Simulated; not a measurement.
Tb V, 61 electrons, occupied as [Xe] 4f7 (the NIST ground configuration).

All-electron calculation, scalar-relativistic Kohn-Sham, PBEsol, spin-polarised, spherical densities, finite nucleus; open shells are filled with parallel spins first (spin-orbit coupling, left out, can overturn this in heavy ions); Fermi nuclear charge, rms radius 5.06 fm. Program: a radial shooting solver on a logarithmic mesh with Libxc functionals.

Energy parts (hartree):
part                       energy
total                 -11701.2668
kinetic                12591.6433
electron-nucleus      -28481.7314
Hartree                 4439.2993
exchange-correlation    -250.4779

Orbitals (lengths in bohr, moments of r in powers of bohr; r(max) is where P^2 peaks; r(90%) holds 90 % of the orbital's charge):
orbital,occ.,eigenvalue (hartree),r(90%),<r^4>,r(max),<r^2>
1s up,1,-1906.647,0.0389,1.064e-06,0.01365,0.0006320
1s down,1,-1906.647,0.0389,1.064e-06,0.01365,0.0006320
2s up,1,-317.7232,0.142,0.0001684,0.07753,0.009896
2s down,1,-317.7201,0.142,0.0001683,0.07753,0.009895
2p up,3,-282.6047,0.132,0.0001263,0.06281,0.007991
2p down,3,-282.6025,0.132,0.0001262,0.06281,0.007990
3s up,1,-72.08972,0.351,0.006490,0.2199,0.06560
3s down,1,-71.97874,0.351,0.006464,0.2198,0.06547
3p up,3,-61.25718,0.357,0.006815,0.2159,0.06583
3p down,3,-61.14678,0.356,0.006782,0.2158,0.06567
3d up,5,-47.11114,0.338,0.005419,0.1765,0.05521
3d down,5,-47.02611,0.337,0.005380,0.1764,0.05503
4s up,1,-15.94896,0.776,0.1574,0.5044,0.3293
4s down,1,-15.70597,0.776,0.1577,0.5042,0.3295
4p up,3,-12.36885,0.831,0.2057,0.5264,0.3713
4p down,3,-12.12879,0.831,0.2066,0.5262,0.3719
4d up,5,-7.45030,0.927,0.3164,0.5452,0.4426
4d down,5,-7.21430,0.930,0.3216,0.5451,0.4450
4f up,7,-2.07961,1.29,1.285,0.5424,0.7482
4f down,0,-1.86420,1.35,1.584,0.5453,0.8111
5s up,1,-3.47125,1.80,4.588,1.150,1.781
5s down,1,-3.35741,1.83,4.889,1.163,1.837
5p up,3,-2.54479,2.07,7.958,1.287,2.320
5p down,3,-2.46041,2.11,8.587,1.307,2.407
5d up,0,-1.39745,2.82,26.49,1.638,4.122
5d down,0,-1.35599,2.89,29.18,1.677,4.328
6s up,0,-1.19025,3.93,104.3,2.632,8.675
6s down,0,-1.17053,3.98,110.2,2.673,8.916

The highest occupied level is 4f up at -56.589 eV. Spin moment in Bohr magnetons: 7.

The calculation behind this needed 0.34 s (wall time) on one thread (processor not recorded).
